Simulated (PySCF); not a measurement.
**Simulated characterisation data**

Theory: shielding tensors at PBE0/pcSseg-1 (GIAO), J couplings at B3LYP/pcJ-1 (spin–dipole term left out of most H,H and C,H couplings), GFN2-xTB geometry, in PySCF (non-relativistic, a single conformation, no solvent model, averaged over atoms made equivalent by symmetry, fast rotation or ring inversion).

Referencing at the same level of theory: ¹H (31.72 ppm), ¹³C (186.93 ppm) against TMS. Multiplet labels drop J under 1 Hz and among equivalent protons, and merge close values. Unscaled 3J(H,H) run several per cent high. Splittings of carbon signals by F and P are missing where no couplings were computed. Where no couplings were computed, multiplicities follow the n + 1 count of equivalent neighbours, and m marks all less simple cases (inequivalent or close neighbours, rings, F or P nearby). Shifts are as computed. Against solution values, carbons near 30 ppm lie about +3 ppm off and those near 130 ppm about +5 ppm. Of 1211 compounds with measured shifts, 218 miss one by over three times the rms of a fit or turn the order of signals round; such compounds aren't used in these exercises. OH and NH positions are gas-phase values without hydrogen bonding to other molecules.

Compound 1 (C6H9N). ¹H NMR (400 MHz, computed): δ 6.57 (m, 2H), 6.38 (m, 2H), 3.92 (q, J = 7.5 Hz, 2H), 1.35 (t, J = 7.5 Hz, 3H). ¹³C{¹H} NMR (computed): δ 122.2, 114.6, 47.6, 22.2. Structure: 1-ethylpyrrole (C1=CC=CN1CC).

Compound 2 (C6H9N). ¹H NMR (400 MHz, computed): δ 6.29 (m, 1H), 5.70 (m, 1H), 3.76 (m, 1H), 1.87 (m, 1H), 1.40 (m, 1H), 0.95 (m, 1H), 0.75 (br s, 2H), -0.25 (m, 1H). ¹³C{¹H} NMR (computed): δ 144.4 (CH), 140.8 (CH), 65.7 (CH), 32.6 (CH), 26.9 (CH), 22.7 (CH2). Structure: `N[C@@H]1C=C[C@H]2C[C@@H]12`.

Compound 3 (C7H10F2). ¹H NMR (400 MHz, computed): δ 5.36 (m, 1H), 4.86 (m, 1H), 2.48 (m, 1H), 2.09 (m, 1H), 2.05 (m, 1H), 1.43 (m, 1H), 1.20 (m, 1H), 0.82 (m, 1H), 0.72 (m, 1H), 0.51 (m, 1H). ¹³C{¹H} NMR (computed): δ 106.0, 103.8, 38.0, 35.3, 27.6, 14.7, 14.5. Structure: SMILES F[C@@H]1CCC2(CC2)[C@H]1F.

Compound 4 (C5H3F3NP). ¹H NMR (400 MHz, computed): δ 9.91 (m, 1H), 9.21 (m, 1H), 7.83 (m, 1H). ¹³C{¹H} NMR (computed): δ 193.2 (C), 176.9 (CH), 150.4 (CH), 132.6 (C), 130.0 (CH). Structure: SMILES FC(F)(F)c1ncccp1.

Wall times: PBE0/pcSseg-1 NMR shielding (4 runs, 13 to 19 atoms), 32 to 74 s each; B3LYP/pcJ-1 indirect spin-spin coupling (16 atoms), 64 s. They ran on one thread of Arm Neoverse N1 (where recorded). This isn't a like-for-like benchmark. Some hosts were shared with other jobs, which can slow a run.
